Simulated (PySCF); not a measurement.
## What settings do to a single point of Yb(HCS2)3

The sound run of Yb(HCS2)3 (singlet in the valence; each metal's 4f electrons, 13 of them, lie in its core potential, out of spins and levels) uses PySCF 2.14.0, RKS B3LYP, Yb lcecp-1-SVP with ECP59, S def2-SVP, C def2-SVP, H def2-SVP; non-relativistic Hamiltonian with scalar-relativistic core potentials where named; density fitting; no spin-orbit coupling, grid (50, 194), threshold 1e-8 Eh and 55 cycles, at the relaxed geometry:

```xyz
13

Yb    0.0000    0.0000    0.0000
S     2.3122   -0.6656    1.3657
S     2.3122    0.6656   -1.3657
C     3.0596    0.0000    0.0000
H     4.1613    0.0000    0.0000
S    -0.5797    2.3352    1.3657
S    -1.7325    1.6696   -1.3657
C    -1.5298    2.6497    0.0000
H    -2.0807    3.6038    0.0000
S    -1.7325   -1.6696    1.3657
S    -0.5797   -2.3352   -1.3657
C    -1.5298   -2.6497    0.0000
H    -2.0806   -3.6038    0.0000
```

There Yb1 has a Mulliken charge of 0.91 e and the dipole about the centre of mass is 0.00 D. Each run below changes one thing and starts from free metal ions and neutral atoms unless it says otherwise; with 55 cycles, smearing, a level shift and second-order steps follow where DIIS fails, and their cycles count. Energy shifts count from the sound run. On f atoms grids over 110 angular points are at least (60, 302).

```tsv
change	outcome	cycles	energy shift (eV)	largest force component (eV/Å)	charge on Yb1 (e)	dipole about the centre of mass (D)
threshold 1e-06	converged	8	0.0000	0.01	0.91	0.00
spin (2S) set to 1, limit 95 cycles	refused	–	–	–	–	–
start from a density of up to 30 smeared cycles (not counted)	converged	7	0.0000	0.02	0.91	0.00
charge changed by +1, spin kept, limit 76 cycles	refused	–	–	–	–	–
```

How does the run with this change end: all coordinates × 1.05?

outcome converged, cycles 9, energy shift (eV) 1.05, largest force component (eV/Å) 2.17, charge on Yb1 (e) 0.95, dipole about the centre of mass (D) 0.00.

Forces carry noise of the integration grid, about 0.01 to 0.03 eV/Å.

An lcecp potential fixes the number of 4f electrons, so in runs with it no electron can move into or out of that shell.

Timing: 5 of the runs behind this (PySCF; inputs of 13 atoms) took 16 s to 3.2 min of wall time each (median 16 s), on 4 threads of Arm Neoverse V1. The hosts were shared with other jobs, which can slow a run.
